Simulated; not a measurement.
Results of a calculation; reference values are marked as such.
Problem. Level of theory: non-relativistic Kohn-Sham, exchange-only LDA, spin-polarised, spherical densities, point nucleus; open shells are filled with parallel spins first (a radial shooting solver on a logarithmic mesh with Libxc functionals). Response by self-consistent Sternheimer equations with the Hartree and adiabatic exchange-only LDA kernel. Estimate the static dipole polarisabilities of Li ([He] 2s1) and B2+ ([He] 2s1) and the C6 coefficients of the three pairs.

Solution. alpha = 152.4 and 6.796 bohr^3; C6 = 1261 (Li-Li), 88.00 (Li-B2+), 8.918 (B2+-B2+) hartree bohr^6.

Run times: of two timed runs behind this, the shorter took 0.14 s of wall time and the longer 0.15 s, on one thread (processor not recorded).
